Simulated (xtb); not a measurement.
Someone meant to run GFN2-xTB with ALPB(water) in xtb 6.7.1 on F$_{5}$W (SMILES [F][W]([F])([F])([F])[F]), doublet, at a GFN2-xTB geometry (such geometries of metal compounds can be far from the true shape) (the multiplicity is a formal guess).

The xtb input:
```
$ xtb mol.xyz --gfn 2 --chrg 0 --uhf 1 --alpb water --iterations 3 --json

# file mol.xyz
6

W     -0.03015022    -0.02981885     0.01237638
F      0.90857097    -0.74373532     1.42824375
F     -1.31134382     0.35444955    -1.25364538
F      0.81683798     1.56556843     0.60506009
F      1.13261752     0.28813043    -1.45668027
F     -1.29878090    -1.21923586     0.57526044
```

The log (banner, timings and long lists left out):

```
          :  Broyden damping             0.4000000          :
          :  net charge                          0          :
          :  unpaired electrons                  1          :
          ...................................................
ERROR STOP

Error termination. Backtrace:

 iter      E             dE          RMSdq      gap      omega  full diag
   1    -20.6825591 -0.206826E+02  0.210E+01    0.87       0.0  T
   2    -22.5660309 -0.188347E+01  0.244E+01    1.66       1.0  T
   3    -24.7830237 -0.221699E+01  0.244E+01    0.57       1.0  T

   *** convergence criteria cannot be satisfied within 3 iterations ***

         #    Occupation            Energy/Eh            Energy/eV
      -------------------------------------------------------------
         1        2.0000           -0.9172147             -24.9587
       ...           ...                  ...                  ...
        15        2.0000           -0.5692021             -15.4888
        16        2.0000           -0.5670959             -15.4315
        17        2.0000           -0.5659290             -15.3997
        18        2.0000           -0.5626262             -15.3098
        19        2.0000           -0.5594048             -15.2222
        20        2.0000           -0.5573661             -15.1667
        21        1.0000           -0.2564531              -6.9784 (HOMO)
        22        0.0000           -0.2356165              -6.4115 (LUMO)
        23                         -0.2174148              -5.9162
        24                         -0.1590474              -4.3279
        25                          0.1581063               4.3023
        26                          0.4718401              12.8394
       ...                                ...                  ...
        29                          0.8075739              21.9752
      -------------------------------------------------------------
                  HL-Gap            0.0208367 Eh            0.5670 eV
             Fermi-level           -0.3264722 Eh           -8.8838 eV

########################################################################
[ERROR] Program stopped due to fatal error
-3- Single point calculation terminated
-2- xtb_calculator_singlepoint: Electronic structure method terminated
-1- scf: Self consistent charge iterator did not converge
########################################################################

abnormal termination of xtb
```

Q: What went wrong, and how is it mended?

A: --iterations 3 is too few SCF cycles. The run doesn't converge: `-1- scf: Self consistent charge iterator did not converge`. Mend: leave the default.
```diff
-$ xtb mol.xyz --gfn 2 --chrg 0 --uhf 1 --alpb water --iterations 3 --json
+$ xtb mol.xyz --gfn 2 --chrg 0 --uhf 1 --alpb water --json
```
The mended run converges to -26.39189 Eh.
